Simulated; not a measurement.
The gradient vanishes at this geometry of ScO(OH) (point group Cs).

```xyz
4

Sc    -0.8378     0.0000     0.6710
O      0.2416     0.0000     1.9817
O     -0.1411     0.0000    -1.1239
H      0.7372     0.0000    -1.5288
```
Charge 0, spin multiplicity 1.

Task: Is this stationary point a minimum or a saddle point for PBE/def2-TZVP, restricted as run? Give the evidence from the Hessian.

Result: Minimum. Vibrational wavenumbers (cm⁻¹): 166, 442, 466, 651, 927, 3788.
